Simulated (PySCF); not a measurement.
Order these species by their calculated properties.

All species are isolated and taken at one optimised geometry, non-relativistic unless stated. Electronic properties by PySCF.

The conformers computed, where there is a choice (atom-mapped SMILES and torsion angles):
- `[CH3:1][S:2](=[O:3])(=[O:4])[CH2:5][C@H:6]([F:7])[C:8]#[N:9]`: C1–S2–C5–C6 79°, S2–C5–C6–F7 -74°
- `[CH3:1][CH2:2][CH2:3][NH2:4]`: C1–C2–C3–N4 -175°, H–N4–C3–C2 -62°, H–N4–C3–C2 179°
- `[CH3:1][C:2](=[S:3])[CH:4]1[CH2:5][SiH2:6][CH2:7]1`: C1–C2–C4–C5 -164°
- `[CH3:1][C:2]#[C:3][CH2:4][S:5][SiH2:6][CH3:7]`: C3–C4–S5–Si6 66°, C4–S5–Si6–C7 176°
- `[CH:1]#[C:2][C:3](=[CH2:4])[C@@H:5]([Cl:6])[C:7]([F:8])([F:9])[F:10]`: C2–C3–C5–Cl6 -64°, C3–C5–C7–F8 171°
- `[PH2:1][Si:2]([PH2:3])([Cl:4])[CH2:5][CH2:6][Cl:7]`: P1–Si2–C5–C6 -87°, Si2–C5–C6–Cl7 56°, H–P1–Si2–P3 -46°, H–P1–Si2–P3 -138°, H–P3–Si2–P1 165°, H–P3–Si2–P1 72°
- `[O:1]=[CH:2][C:3]1=[CH:4][SiH2:5][C@H:6]1[Cl:7]`: O1–C2–C3–C4 170°
- `[CH:1]#[C:2][C:3]#[C:4][SiH2:5][N:6]([CH3:7])[CH:8]=[O:9]`: C4–Si5–N6–C7 0°, Si5–N6–C8–O9 0°
- `[CH3:1][C@H:2]([SiH3:3])[SiH2:4][F:5]`: C1–C2–Si4–F5 -56°

**Question.** Rank by dipole moment, highest first (PBE0/def2-SVPD at GFN2-xTB geometries).
A. `C(S(=O)(=O)C)[C@H](F)C#N` (C4H6FNO2S)
B. `CCCN` (C3H9N)
C. `CC#CCS[SiH2]C` (C5H10SSi)
D. `C1[SiH2]CC1C(C)=S` (C5H10SSi)
E. `C#CC(=C)[C@@H](Cl)C(F)(F)F` (C6H4ClF3)

**Answer.** A (3.20 D), D (2.80 D), E (2.52 D), C (1.55 D), B (1.20 D).

**Question.** Rank by electronic spatial extent ⟨r²⟩ about the centre of nuclear charge, lowest first (PBE0/def2-SVPD at GFN2-xTB geometries).
A. `C=[PH3]`
B. `C#CC(=C)[C@@H](Cl)C(F)(F)F`
C. `C=C1C=N[Si@@H]1Cl`
D. `CC(=S)C1C[SiH2]C1`
E. `ClCC[Si](P)(P)Cl`

**Answer.** A (150 bohr²), C (853 bohr²), D (1269 bohr²), B (1460 bohr²), E (2022 bohr²).

**Question.** Give the two extremes of that set in Å².

**Answer.** `C=[PH3]`: 42 Å²; `P[Si](P)(Cl)CCCl`: 566 Å².

**Question.** Rank by smallest rotational constant, lowest first (GFN2-xTB).
A. `P[Si](P)(CCCl)Cl` (C2H8Cl2P2Si)
B. `CCCN` (C3H9N)
C. `[SiH2]1C=C([C@@H]1Cl)C=O` (C4H5ClOSi)
D. `N(C=O)([SiH2]C#CC#C)C` (C6H7NOSi)
E. `C[C@H]([SiH3])[SiH2]F` (C2H9FSi2)
F. `FC([C@H](Cl)C(C#C)=C)(F)F` (C6H4ClF3)
G. `C=[PH3]` (CH5P)

**Answer.** D (0.513 GHz), A (0.625 GHz), F (0.889 GHz), C (1.028 GHz), E (1.351 GHz), B (3.534 GHz), G (13.258 GHz).

**Question.** Give the two extremes of that set in cm⁻¹.

**Answer.** `C#CC#C[SiH2]N(C)C=O`: 0.0171 cm⁻¹; `C=[PH3]`: 0.4423 cm⁻¹.

**Question.** Rank by lowest triplet excitation (Tamm–Dancoff), highest first (TDA PBE0/def2-SVPD at GFN2-xTB geometries).
A. `CC(=S)C1C[SiH2]C1`
B. `P[Si](P)(CCCl)Cl`
C. `C=[PH3]`
D. `C#CC(=C)[C@@H](Cl)C(F)(F)F`

**Answer.** B (5.17 eV), C (3.65 eV), D (3.36 eV), A (2.16 eV).

**Question.** Give the two extremes of that set in kJ/mol.

**Answer.** `CC(=S)C1C[SiH2]C1`: 208 kJ/mol; `P[Si](P)(Cl)CCCl`: 499 kJ/mol.

**Question.** Rank by static isotropic polarisability, highest first (PBE0/def2-SVPD at GFN2-xTB geometries).
A. `CC(=S)C1C[SiH2]C1`
B. `CC#CCS[SiH2]C`
C. `CS(=O)(=O)C[C@H](F)C#N`
D. `C=[PH3]`
E. `P[Si](P)(Cl)CCCl`
F. `C#CC(=C)[C@@H](Cl)C(F)(F)F`

**Answer.** E (130.4 au), B (108.9 au), A (105.8 au), F (86.5 au), C (78.6 au), D (43.8 au).

**Question.** Rank by HOMO energy, highest first (PBE0/def2-SVPD at GFN2-xTB geometries).
A. `CC(C1C[SiH2]C1)=S`
B. `CC#CCS[SiH2]C`
C. `C=[PH3]`
D. `C#CC(=C)[C@@H](Cl)C(F)(F)F`
E. `P[Si](P)(Cl)CCCl`

**Answer.** C (-5.69 eV), A (-6.28 eV), B (-6.72 eV), E (-7.45 eV), D (-7.71 eV).

Time and hardware: 11 timed runs behind this (inputs of 7 to 17 atoms) needed 4 s to 2.3 min of wall time each (median 50 s), on one thread of various AMD EPYC and Arm Neoverse processors (where recorded). Some hosts were shared, so the times are rough.
